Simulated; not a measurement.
Isolated molecules relaxed with PBE0-D4/def2-TZVP; ΔE leaves out vibrations. CCSD(T)/CBS is the MP2 limit (def2-TZVPP, def2-QZVPP) plus CCSD(T) − MP2 in def2-TZVPP, frozen cores. DFT in def2-TZVPP. B3LYP here is the variant with VWN-RPA as its local correlation; programs differ in this. For Ge outer-core shells are correlated without core-valence functions, which leaves a few kJ/mol of doubt a bond. Scalar relativity is left out up to krypton. Each species was taken in one conformer, which may not be the lowest.

`C[O][GeH]([F])[O]C` + `[CH3][Al]([OH])[F]` → `C[O][Al]([CH3])[F]` + `C[O][GeH]([OH])[F]`  (substitution at a C–O bond)

```json
{"level": "PBE-D4", "ΔE (kcal/mol)": "0.2", "difference from CCSD(T)/CBS": "-0.7"}
{"level": "r2SCAN-D4", "ΔE (kcal/mol)": "0.4", "difference from CCSD(T)/CBS": "-0.5"}
{"level": "PBE0-D4", "ΔE (kcal/mol)": "0.1", "difference from CCSD(T)/CBS": "-0.8"}
{"level": "B3LYP-D4", "ΔE (kcal/mol)": "0.3", "difference from CCSD(T)/CBS": "-0.6"}
{"level": "ωB97X-V", "ΔE (kcal/mol)": "0.4", "difference from CCSD(T)/CBS": "-0.5"}
{"level": "ωB97M-V", "ΔE (kcal/mol)": "0.4", "difference from CCSD(T)/CBS": "-0.5"}
{"level": "B2PLYP", "ΔE (kcal/mol)": "0.3", "difference from CCSD(T)/CBS": "-0.6"}
{"level": "PBE", "ΔE (kcal/mol)": "0.0", "difference from CCSD(T)/CBS": "-0.9"}
{"level": "r2SCAN", "ΔE (kcal/mol)": "0.3", "difference from CCSD(T)/CBS": "-0.6"}
{"level": "PBE0", "ΔE (kcal/mol)": "-0.1", "difference from CCSD(T)/CBS": "-1.0"}
{"level": "B3LYP", "ΔE (kcal/mol)": "-0.1", "difference from CCSD(T)/CBS": "-1.0"}
{"level": "HF/def2-TZVPP", "ΔE (kcal/mol)": "-0.2", "difference from CCSD(T)/CBS": "-1.1"}
{"level": "MP2/def2-TZVPP", "ΔE (kcal/mol)": "1.0", "difference from CCSD(T)/CBS": "0.1"}
{"level": "SCS-MP2/def2-TZVPP", "ΔE (kcal/mol)": "0.7", "difference from CCSD(T)/CBS": "-0.2"}
{"level": "CCSD/def2-TZVPP", "ΔE (kcal/mol)": "0.7", "difference from CCSD(T)/CBS": "-0.2"}
{"level": "CCSD(T)/def2-TZVPP", "ΔE (kcal/mol)": "0.8", "difference from CCSD(T)/CBS": "-0.1"}
{"level": "HF/def2-QZVPP", "ΔE (kcal/mol)": "-0.2", "difference from CCSD(T)/CBS": "-1.1"}
{"level": "MP2/def2-QZVPP", "ΔE (kcal/mol)": "1.0", "difference from CCSD(T)/CBS": "0.1"}
{"level": "SCS-MP2/def2-QZVPP", "ΔE (kcal/mol)": "0.8", "difference from CCSD(T)/CBS": "-0.1"}
{"level": "HF/CBS(def2)", "ΔE (kcal/mol)": "-0.2", "difference from CCSD(T)/CBS": "-1.1"}
{"level": "MP2/CBS(def2)", "ΔE (kcal/mol)": "1.0", "difference from CCSD(T)/CBS": "0.1"}
{"level": "CCSD/CBS(def2)", "ΔE (kcal/mol)": "0.7", "difference from CCSD(T)/CBS": "-0.2"}
{"level": "CCSD(T)/CBS", "ΔE (kcal/mol)": "0.9", "difference from CCSD(T)/CBS": "0"}
```

Largest T1 diagnostic among the species: 0.012.

In def2-TZVPP, CCSD(T) changes the Hartree–Fock value by +1.0 kcal/mol (the triples alone add +0.2 kcal/mol) and MP2 changes it by +1.2 kcal/mol.

CCSD(T)/CBS has its own doubt, a few kJ/mol and more with outer-core shells, so smaller differences from it don't rank the levels.

Wall times of runs on species here (8 to 13 atoms): PBE-D4/def2-TZVPP single point (4 runs), 1.6 to 3.1 s each on 2 to 4 threads, plus one NVIDIA H100 GPU for one of the runs; B3LYP-D4/def2-TZVPP single point (4 runs), 2.3 to 6.5 s each on 2 to 4 threads, plus one NVIDIA H100 GPU for one of the runs; wB97X-V/def2-TZVPP single point (4 runs), 3.3 to 9.5 s each on 2 to 4 threads, plus one NVIDIA H100 GPU for one of the runs; wB97M-V/def2-TZVPP single point (4 runs), 3.8 to 14 s each on 2 to 4 threads, plus one NVIDIA H100 GPU for one of the runs; CCSD(T)/def2-TZVPP single point (4 runs), 7 s to 1.8 min each on 2 to 4 threads, plus one NVIDIA H100 GPU for 2 of the runs; PBE0-D4/def2-TZVP vibrational analysis (2 runs), 60 s to 1.7 min each on 2 to 4 threads. They ran on AMD EPYC 7R13 or Arm Neoverse V2 (where recorded). Some hosts and some GPUs were shared, and the program was a development build.
